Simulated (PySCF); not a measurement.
The multiplicity was assumed; other spin states weren't computed. The geometry has D3d symmetry (within 0.05 Å) and had no frequency check at the DFT level, so a distortion to lower symmetry isn't ruled out.

Delta-SCF ions had no search for a lower state. Excitations are Tamm–Dancoff values on a coarser integration grid. The basis has no diffuse functions, so Rydberg states are missing or too high.

Z-matrix (Å, degrees):
```
Al
N 1 1.8199
N 1 1.8199 2 131.08
Al 3 1.8199 1 107.85 2 14.84
N 4 1.8199 3 131.08 1 -14.84
Al 2 1.8199 1 107.86 3 -14.84
Al 3 1.9266 4 82.15 5 -93.92
N 7 1.8199 3 96.72 4 -11.74
Al 8 1.8199 7 107.86 3 90.17
N 9 1.8199 8 131.08 7 14.84
Al 10 1.8199 9 107.85 8 -14.84
N 11 1.8199 10 131.08 9 14.84
```
Charge 0, spin multiplicity 1.

Question: What is the computed T1 excitation (TDA), LUMO, dipole moment, S1–T1 gap (TDA), HOMO–LUMO gap, S1 excitation (TDA), vertical electron affinity (Delta-SCF) and HOMO (PySCF with ωB97X-D3(BJ)/def2-SVP // PBE0-D3(BJ)/def2-SVP)?

Answer: 
* **T1 excitation (TDA)**: 3.01 eV
* **LUMO**: -0.96 eV
* **dipole moment**: 0.00 D
* **S1–T1 gap (TDA)**: 0.28 eV
* **HOMO–LUMO gap**: 7.73 eV
* **S1 excitation (TDA)**: 3.28 eV
* **vertical electron affinity (Delta-SCF)**: 1.02 eV
* **HOMO**: -8.69 eV
